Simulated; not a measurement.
Results of a calculation; reference values are marked as such.
Initial-state core-level shifts of neutral meitnerium when its valence configuration changes from [Rn] 5f14 6d7 7s2. Level of theory: scalar-relativistic Kohn-Sham, PBEsol, spin-unpolarised, spherical densities, finite nucleus; Fermi nuclear charge, rms radius 6.02 fm (estimated from 0.836 A^(1/3) + 0.57 fm) (a radial shooting solver on a logarithmic mesh with Libxc functionals). Shifts are changes of the shell-averaged eigenvalues in eV (positive: less bound); the change of the density at the nucleus, which sets a Mossbauer isomer shift, is in e/bohr^3, on a base of 3.07e+07.

valence,3p,4d,4f,5s,density at nucleus
5f14 6d5 7s2 7p2,-7.964,-7.943,-7.939,-7.920,+543
5f12 6d9 7s2,-17.777,-17.057,-17.284,-16.011,+1299
5f13 6d8 7s2,-8.769,-8.434,-8.542,-7.947,+644
5f11 6d8 7s2 7p2,-35.970,-34.775,-35.130,-33.051,+2596
5f14 6d5 7s1.5 7p2.5,-8.965,-8.946,-8.942,-8.922,-91
5f10 6d8 7s2 7p3,-50.176,-48.450,-48.945,-45.964,+3627
5f13 6d7 7s2 7p1,-12.982,-12.637,-12.743,-12.139,+930
5f14 6d7 7s1 7p1,-2.317,-2.324,-2.324,-2.326,-1051
5f12 6d7 7s2 7p2,-26.410,-25.658,-25.882,-24.574,+1901

Time and hardware: 10 timed runs behind this took 0.2 to 0.22 s of wall time each (median 0.21 s), on one thread (processor not recorded).
